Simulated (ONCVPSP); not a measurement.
# Pseudopotential generation for K: ONCV, PBE, scalar-relativistic.

Input for ONCVPSP 4.0.1:

```
# ATOM AND REFERENCE CONFIGURATION
# atsym  z   nc   nv     iexc    psfile
  K 19.00    4    2        4      upf
#
#   n    l    f
    1    0    2.00
    2    0    2.00
    2    1    6.00
    3    0    2.00
    3    1    6.00
    4    0    0.75
#
# PSEUDOPOTENTIAL AND OPTIMIZATION
# lmax
    3
#
#   l,   rc,      ep,       ncon, nbas, qcut
    0    3.40    0.00    4    8    2.30
    1    0.40    0.00    4    9   22.00
    2    2.70    0.29    4    7    3.50
    3    3.60    0.02    3    7    3.40
#
# LOCAL POTENTIAL
# lloc, lpopt,  rc(5),   dvloc0
    4    5    0.30    0.00
#
# VANDERBILT-KLEINMAN-BYLANDER PROJECTORs
# l, nproj, debl
    0    2    1.30
    1    1    2.10
    2    1    2.00
    3    2    3.10
#
# MODEL CORE CHARGE
# icmod, fcfact, rcfact
    0    0.00    0.00
#
# LOG DERIVATIVE ANALYSIS
# epsh1, epsh2, depsh
   -2.00    5.00    0.02
#
# OUTPUT GRID
# rlmax, drl
    6.00    0.01
#
# TEST CONFIGURATIONS
# ncnf
    4
# nvcnf
#   n    l    f
    2
    3    1    6.00
    4    0    1.00
#
    2
    3    1    6.00
    4    0    0.00
#
    2
    3    1    6.00
    4    0    0.50
#
    3
    3    1    6.00
    4    0    0.50
    3    2    0.50
#
```

Command:

```bash
oncvpsp.x < K.dat > K.out
```

Resulting log (shortened: citation, most of the input echo, consistency checks and plot data are left out):

```
[... start of the log left out ...]
    Residual kinetic energy error=  1.51D-08 Ha

    Energy error per electron        Cutoff
         Ha          eV             Ha
         0.01000     0.27211        0.04
         0.00100     0.02721        0.21
         0.00010     0.00272        0.42
         0.00001     0.00027        0.90

Calculating optimized projector #   2

 for l=   3

    Fraction of norm inside rc  0.213670
    Optimizing pswf for qcut=   3.40 a_B^-1,  ecut=   5.77 Ha
    Residual kinetic energy error=  2.13D-02 Ha

    Energy error per electron        Cutoff
         Ha          eV             Ha
         0.01000     0.27211        6.65
         0.00100     0.02721       21.08
         0.00010     0.00272       35.82
         0.00001     0.00027       77.53

Construct Vanderbilt / Kleinmman-Bylander projectors

B matrix Hermiticity error, ll=   0
   1   2   -2.3547E-05

  Orthonormal projector coefficients  4.1451E+00  3.2191E-01

B matrix Hermiticity error, ll=   3
   1   2    9.2549E-07

  Orthonormal projector coefficients  4.2063E+00 -6.1308E-01
oncvpsp: lschvkbb ERROR   2   1 100
```

The run stopped because the bound-state solver with the separable projectors failed.

The run took about 2.7 s on one core of a shared server CPU.
